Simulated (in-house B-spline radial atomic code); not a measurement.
Settings and results of a run for Bh2+. Level of theory: Dirac-Kohn-Sham BP86, spherical fractional occupations, Fermi nucleus of rms radius 5.97332 fm; calculated with a radial B-spline atomic code at the basis-set limit.

Command:
```bash
python run_scf.py task.json out
```
Settings (nuclear radius in fm, mass in u):
```
Z                107
configuration    [Rn] 5f14 6d4 7s1
hamiltonian      dirac
method           b88,p86
spin_polarised   False
nucleus          fermi
rms_radius       5.97332
atomic_mass      270.13337
speed_of_light   137.035999084
```

Output (hartree, bohr):
```
 radial grid: 80 intervals, B-splines of order 8, outer radius 60 bohr

 iter        energy (Eh)    residual
    1      -41789.499974    3.00e+00
    2      -41794.398262    3.64e-01
    3      -41795.221400    1.10e-01
    4      -41795.278508    4.53e-02
    5      -41795.281876    1.27e-02
    6      -41795.282775    5.11e-03
    7      -41795.283405    1.57e-03
    8      -41795.283482    7.16e-05
    9      -41795.283482    6.21e-06
   10      -41795.283482    9.85e-08

 total energy                    -41795.28348
 kinetic                           56866.7777
 electron-nucleus                -113090.4453
 Hartree                           15072.1650
 exchange-correlation               -643.7809

 first-order corrections (not in the total)
   Gaunt                            74.1997
   retardation                      -7.6177
   frequency dependence             -2.0542
   self-energy                      68.3887
   Uehling                         -22.2760
   Wichmann-Kroll                    1.3664
   recoil                            0.0432

 orbital      occ     eigenvalue          <r>       <r^2>       <1/r>       r_max    small
 1s1/2      2.000     -6220.9542    0.0106995 0.000165238     166.148    0.005947  1.83e-01
 2s1/2      2.000     -1236.7869    0.0439401  0.00236629     43.7913     0.03779  4.47e-02
 2p1/2      2.000     -1202.3056    0.0345389  0.00155407     44.1213     0.02538  4.52e-02
 2p3/2      4.000      -893.8715    0.0470499  0.00270407     27.2193     0.03651  3.52e-02
 3s1/2      2.000      -327.3003     0.115714   0.0155103     15.5325      0.1081  1.56e-02
 3p1/2      2.000      -310.6973     0.107417   0.0136363     15.5205     0.09874  1.57e-02
 3p3/2      4.000      -236.9180     0.129715   0.0196135     11.0202      0.1204  1.27e-02
 3d3/2      4.000      -210.8532     0.110837   0.0144315     10.9225     0.09141  1.26e-02
 3d5/2      6.000      -197.5369     0.117054   0.0159681     10.1876     0.09685  1.20e-02
 4s1/2      2.000       -91.2780     0.248684    0.070048     6.63754      0.2393  6.00e-03
 4p1/2      2.000       -83.2949     0.244583   0.0683499     6.54845      0.2338  5.92e-03
 4p3/2      4.000       -62.6736      0.28593   0.0929294     5.01494      0.2739  4.79e-03
 4d3/2      4.000       -50.1798      0.27803   0.0890477      4.8456      0.2601  4.56e-03
 4d5/2      6.000       -46.6931     0.289372   0.0962279     4.58456      0.2707  4.32e-03
 5s1/2      2.000       -22.8772     0.497301     0.27685      3.0477      0.4804  2.20e-03
 5p1/2      2.000       -19.4154     0.507884    0.290064     2.94139      0.4867  2.09e-03
 5p3/2      4.000       -13.7470     0.591896    0.393404     2.34593       0.564  1.64e-03
 4f5/2      6.000       -30.2546     0.269558   0.0840645     4.36249       0.223  3.97e-03
 4f7/2      8.000       -29.2496     0.274891   0.0872699     4.26485      0.2275  3.87e-03
 5d3/2      4.000        -8.6937     0.634457    0.456726      2.1343      0.5883  1.40e-03
 5d5/2      6.000        -7.8727     0.661257    0.496006     2.02644      0.6112  1.31e-03
 6s1/2      2.000        -4.2461      1.05486      1.2414     1.30712      0.9781  5.89e-04
 6p1/2      2.000        -3.1016      1.14456     1.46891     1.18945       1.039  4.98e-04
 6p3/2      4.000        -2.0778      1.39285      2.1776    0.934051       1.244  3.36e-04
 5f5/2      6.000        -2.0865     0.820567    0.794154     1.59663      0.6805  8.57e-04
 5f7/2      8.000        -1.9361     0.842515    0.838597     1.55266      0.6946  8.19e-04
 6d3/2      1.600        -0.8440      1.90497     4.16755     0.67099       1.569  1.72e-04
 6d5/2      2.400        -0.7708      2.02369     4.70302    0.627776       1.663  1.51e-04
 7s1/2      1.000        -0.8441      2.57371     7.37773     0.49437       2.312  9.84e-05
```

Run time, properties included: 3.3 s on 1 thread of Arm Neoverse V1, with other jobs on the host.

For the Dirac Hamiltonian the kinetic term is c α·p + (β - 1)c².
